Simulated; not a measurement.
Two structures of CH8ClNSi, singlet, reached by relaxing down either side of one saddle point (PBE0-D4/def2-TZVP). Energies are electronic, without zero-point energy. Program: an electronic-structure code. Basis: def2-TZVPP and def2-QZVPP. Cores are frozen in the correlated methods. Extrapolation: Hartree–Fock as exp(−7.88 √X), correlation as X^−2.97. First:

```json
{"atom": "Si1", "x (Å)": "-1.3388", "y (Å)": "-0.8372", "z (Å)": "0.9879"}
{"atom": "Cl2", "x (Å)": "-0.4503", "y (Å)": "-2.5717", "z (Å)": "0.2788"}
{"atom": "H3", "x (Å)": "-2.2605", "y (Å)": "-1.2688", "z (Å)": "2.0602"}
{"atom": "H4", "x (Å)": "-2.0327", "y (Å)": "-0.2426", "z (Å)": "-0.1735"}
{"atom": "N5", "x (Å)": "-0.2674", "y (Å)": "0.3146", "z (Å)": "1.6321"}
{"atom": "H6", "x (Å)": "1.0560", "y (Å)": "-0.3379", "z (Å)": "-1.4315"}
{"atom": "C7", "x (Å)": "1.1683", "y (Å)": "0.7208", "z (Å)": "-1.6643"}
{"atom": "H8", "x (Å)": "0.1581", "y (Å)": "0.1652", "z (Å)": "2.5329"}
{"atom": "H9", "x (Å)": "0.3441", "y (Å)": "0.8305", "z (Å)": "1.0191"}
{"atom": "H10", "x (Å)": "1.9231", "y (Å)": "1.1627", "z (Å)": "-1.0126"}
{"atom": "H11", "x (Å)": "1.4854", "y (Å)": "0.8321", "z (Å)": "-2.7006"}
{"atom": "H12", "x (Å)": "0.2147", "y (Å)": "1.2322", "z (Å)": "-1.5284"}
```

Second:

| atom | x (Å) | y (Å) | z (Å) |
| --- | --- | --- | --- |
| Si1 | -0.7100 | 0.4101 | 0.1388 |
| Cl2 | 0.9224 | -2.9567 | 0.0560 |
| H3 | -1.3445 | -0.9140 | -0.2217 |
| H4 | -1.8398 | 1.3565 | 0.3301 |
| N5 | 0.1745 | 0.3741 | 1.6084 |
| H6 | -0.1550 | -2.2564 | -0.0803 |
| C7 | 0.3975 | 0.8758 | -1.2801 |
| H8 | 0.9855 | -0.2200 | 1.6877 |
| H9 | -0.3162 | 0.4266 | 2.4864 |
| H10 | 0.8319 | 1.8654 | -1.1242 |
| H11 | 1.2137 | 0.1554 | -1.3812 |
| H12 | -0.1598 | 0.8831 | -2.2201 |

(1) Which bonds change from the first to the second?

(2) Give the saddle point's structure and its height above each. (An estimate is asked for; the value comes from the calculation.)

T1 diagnostic: at most 0.011.

Results:

(1) SiNH₄Cl ([NH2][SiH2][Cl]) + CH₄ → CH₇NSi ([CH3][SiH2][NH2]) + HCl; bonds formed: Si1–C7, Cl2–H6; bonds broken: Si1–Cl2, H6–C7.

(2) By the calculation: 2.633 eV above the first and 1.469 eV above the second (CCSD(T) at an estimated basis limit (MP2 extrapolated from triple and quadruple zeta, plus CCSD(T) − MP2 in triple zeta)).
```
12
angstrom
Si -0.7450 0.0631 0.3360
Cl 0.5705 -2.2613 0.1238
H -1.8288 -0.8272 -0.0981
H -1.2225 1.4707 0.1960
N -0.0502 0.0773 1.8645
H 0.5199 -0.7397 -0.7267
C 0.4829 0.3516 -1.3641
H 0.4369 -0.7181 2.2401
H 0.0228 0.9266 2.3981
H 1.0117 1.2191 -0.9737
H 1.1751 -0.1941 -2.0171
H -0.3732 0.6320 -1.9787
```

Labels in which every atom is bracketed show which atoms are joined, not bond orders.

For scale, one of the runs: CCSD(T)/def2-TZVPP, 258 basis functions, launched by `dft run in.yaml --threads 4 --pin off --events-out ev --progress --plain --max-ram 9574MiB`. Hardware: 4 CPU threads of an Arm Neoverse V2, shared host. Wall time 100 s; peak host memory 5.7 GiB.
